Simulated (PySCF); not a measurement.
# 17O chemical shifts

[PySCF 2.14.0 with density-fitted response routines: PBE0/pcSseg-1 with gauge-including orbitals; GFN2-xTB geometry; non-relativistic; no solvent model; fast rotation and ring inversion assumed for equivalent nuclei; a single conformation]

Shieldings were converted by a linear fit to measured shifts: 17O: δ = 266.70 − 0.911σ (rms 10.7 ppm, 155 shifts, 12.2 ppm with the 3 outliers that the fit left out vs liquid water, solution or neat liquid). A few per cent of atoms miss by over 2 rms, more outside the fitted compound classes.

Task: Give the 17O shifts of `C=C[C@](C)(C(=O)F)C(C)C`, `CO[Si@H]1[SiH2][Si@@H](O[SiH3])[SiH2]1`, `C[C@@H]1O[C@@H](CCl)O[SiH2]1`, `CO/C=C\[C@@H](Cl)[SiH2]O`, `CO[Si@@H]1[SiH2][SiH2][SiH2][Si@H]1O`, `CC[C@@](F)(C(=O)Cl)[C@H](C)F`, `CC(=O)[P@]1(=O)C(C)=C1[SiH3]`, `C=CP([SiH3])C(=O)OC`.

Result: 
| compound | environment | δ (ppm) |
| --- | --- | --- |
| C=C[C@](C)(C(=O)F)C(C)C | carbonyl oxygen | 371.5 |
| [CH3:1][O:2][Si@H:3]1[SiH2:4][Si@@H:5]([O:6][SiH3:7])[SiH2:8]1 | O2: oxygen bonded to C, Si | -42.6 |
| [CH3:1][O:2][Si@H:3]1[SiH2:4][Si@@H:5]([O:6][SiH3:7])[SiH2:8]1 | O6: oxygen bonded to 2 Si | -46.8 |
| [CH3:1][C@@H:2]1[O:3][C@@H:4]([CH2:5][Cl:6])[O:7][SiH2:8]1 | O3: ether oxygen | 65.4 |
| [CH3:1][C@@H:2]1[O:3][C@@H:4]([CH2:5][Cl:6])[O:7][SiH2:8]1 | O7: oxygen bonded to C, Si, in a 5-membered ring | 22.0 |
| [CH3:1][O:2]/[CH:3]=[CH:4]\[C@@H:5]([Cl:6])[SiH2:7][OH:8] | O2: ether oxygen | 49.2 |
| [CH3:1][O:2]/[CH:3]=[CH:4]\[C@@H:5]([Cl:6])[SiH2:7][OH:8] | O8: oxygen bonded to Si, H | -35.0 |
| [CH3:1][O:2][Si@@H:3]1[SiH2:4][SiH2:5][SiH2:6][Si@H:7]1[OH:8] | O8: oxygen bonded to Si, H | -38.1 |
| [CH3:1][O:2][Si@@H:3]1[SiH2:4][SiH2:5][SiH2:6][Si@H:7]1[OH:8] | O2: oxygen bonded to C, Si | -54.3 |
| CC[C@@](F)(C(=O)Cl)[C@H](C)F | carbonyl oxygen | 502.6 |
| [CH3:1][C:2](=[O:3])[P@:4]1(=[O:5])[C:6]([CH3:7])=[C:8]1[SiH3:9] | O3: carbonyl oxygen | 643.2 |
| [CH3:1][C:2](=[O:3])[P@:4]1(=[O:5])[C:6]([CH3:7])=[C:8]1[SiH3:9] | O5: P=O oxygen | 10.0 |
| [CH2:1]=[CH:2][P:3]([SiH3:4])[C:5](=[O:6])[O:7][CH3:8] | O6: ester carbonyl oxygen | 384.1 |
| [CH2:1]=[CH:2][P:3]([SiH3:4])[C:5](=[O:6])[O:7][CH3:8] | O7: ester alkoxy oxygen | 142.2 |

Task: Match the shifts 588.6, 518.7, 377.2 ppm to `C=C[C@@H](C)C(C)(C)C(=O)F`, `CC[C@H](C)C(F)(F)C(=O)Cl`, `CC[C@@H]1CCC(=O)C[C@H]1F`.

Result: 588.6: CC[C@@H]1CCC(=O)C[C@H]1F (ketone oxygen); 518.7: CC[C@H](C)C(F)(F)C(=O)Cl (carbonyl oxygen); 377.2: C=C[C@@H](C)C(C)(C)C(=O)F (carbonyl oxygen).

Cost: 11 timed runs behind this (PBE0/pcSseg-1 NMR shielding; inputs of 17 to 23 atoms) took 31 s to 5.8 min of wall time each (median 90 s), on one thread of various Arm Neoverse and Intel Xeon processors (where recorded). Some hosts were shared with other jobs.
